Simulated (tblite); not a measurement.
Compound: C₅H₁₁FS (charge +1 and doublet state).
Cartesian coordinates in Å at the GFN2-xTB level; atoms count from 1:
```xyz
18
C5H11FS angstrom
C      1.9306    0.8839    0.0983
C      2.0742   -0.5981    0.3456
S      0.9784   -1.7245   -0.5494
C     -0.4504   -0.7336   -0.9863
C     -1.4013   -0.5507    0.2143
C     -2.3738    0.5812   -0.0943
F     -1.6643    1.7458   -0.2160
H      2.7097    1.3992    0.6566
H      0.9754    1.2853    0.4281
H      2.0674    1.1259   -0.9550
H      3.0788   -0.9498    0.0907
H      1.9317   -0.8345    1.4070
H     -0.9583   -1.2648   -1.7915
H     -0.1150    0.2423   -1.3409
H     -1.9552   -1.4681    0.4078
H     -0.8398   -0.2834    1.1111
H     -3.0785    0.7162    0.7336
H     -2.9184    0.4340   -1.0312
```

Level: GFN2-xTB in tblite, geometry and Hessian alike; calculated harmonic values, unscaled, isolated species. Against measured fundamentals such values can be off by several per cent, at times by over 20. One conformer, not necessarily the lowest. Open shells enter through the occupations alone, without spin polarisation, and single modes of such species can be off by tens of per cent.

Harmonic wavenumbers (cm⁻¹): 38.2, 69.4, 80.3, 140.3, 206.6, 242.7, 273.9, 282.1, 369.0, 473.5, 659.6, 703.9, 743.4, 779.4, 887.1, 919.5, 963.2, 1006.8, 1017.7, 1034.1, 1061.8, 1081.6, 1126.6, 1144.9, 1172.1, 1212.9, 1216.2, 1223.6, 1287.5, 1297.8, 1361.2, 1387.6, 1403.8, 1406.4, 1448.1, 1454.4, 1470.2, 2906.0, 2939.6, 2954.7, 2968.0, 2979.2, 2999.1, 3010.2, 3025.9, 3029.4, 3046.0, 3055.0.

A = 3151, B = 1253, C = 982.4 MHz; mass 122.057 u (most abundant isotopes); point group C1, symmetry number 1; spin multiplicity 2.

Zero-point energy?

Half the sum of the wavenumbers: 32780 cm⁻¹ = 392.14 kJ/mol.

Entropy at 200 K, 1 bar (ideal gas, RRHO, classical rotation)?

Translation 160.48, rotation 115.55, vibration 78.18, spin (R ln 2) 5.76: S = 360.0 J/(mol K).

And Cp and H(200 K) − H(0)?

Cp = 108.07 J/(mol K), of which vibrations give 74.81 (their classical limit is 48 R = 399.1); H(200 K) − H(0) = 14.78 kJ/mol without the zero-point energy, 8.13 from vibrations.

How do the functions run with temperature in this model?

| T (K) | S (J/(mol K)) | Cp (J/(mol K)) | H − H(0) (kJ/mol) | G − H(0) (kJ/mol) | ln q(vib) |
| --- | --- | --- | --- | --- | --- |
| 50 | 251.4 | 56.2 | 2.17 | -10.40 | 0.68 |
| 100 | 296.9 | 76.7 | 5.51 | -24.18 | 1.97 |
| 298.15 | 409.4 | 143.2 | 27.05 | -95.02 | 6.84 |
| 373.15 | 444.7 | 172.1 | 38.88 | -127.06 | 8.57 |
| 500 | 501.4 | 216.0 | 63.58 | -187.10 | 11.45 |
| 750 | 601.6 | 278.2 | 125.93 | -325.30 | 16.99 |
| 1000 | 687.7 | 319.2 | 200.93 | -486.73 | 22.21 |

q(vib) and H(0) count from the zero-point level.

What must be added to the electronic energy to get the Gibbs energy at 200 K and 1 bar?

ZPE + [H(200 K) − H(0)] − T·S = 392.14 + 14.78 − 71.99 = 334.93 kJ/mol.

Hindered rotation and anharmonicity are outside this model. Other conformers, if any are populated, would add a mixing term that is left out. The structure is chiral; the term R ln 2 for an equal mix with its mirror image is left out.

Timing: the GFN2-xTB harmonic vibrations run behind this (18 atoms in its input) needed 0.87 s (wall time) on one thread of Arm Neoverse N1. The host was shared with other jobs.
